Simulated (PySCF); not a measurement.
Al(F)(H)(SH) (AlFH₂S), SMILES [F][AlH][SH]. Heavy atoms are numbered as in [AlH:1]([F:2])[SH:4]. Hydrogens are named by the atom that carries them.

Coordinates come from a ωB97X-D3(BJ)/def2-TZVP optimisation. Other conformers were not sampled.

These are HF/def2-TZVPD (PySCF) values and carry that method's errors.

ESP charges are fitted to the potential on shells at 1.4 to 2.0 van der Waals radii. Atomic charges (e), one atom of each kind:

```
atom       ESP fit  meta-Löwdin    IAO
---------  -------  -----------  -----
Al1 (AlH)     0.92   (withheld)   1.18
F2           -0.41        -0.61  -0.64
H on Al1     -0.26        -0.18  -0.26
S4 (SH)      -0.38   (withheld)  -0.38
H on S4       0.13   (withheld)   0.08
```

Q: Fill in the missing entries. (The exact figures need the calculation; the answer reports its results.)

A: 
- Al1 (AlH), meta-Löwdin: 1.05
- S4 (SH), meta-Löwdin: -0.34
- H on S4, meta-Löwdin: 0.09
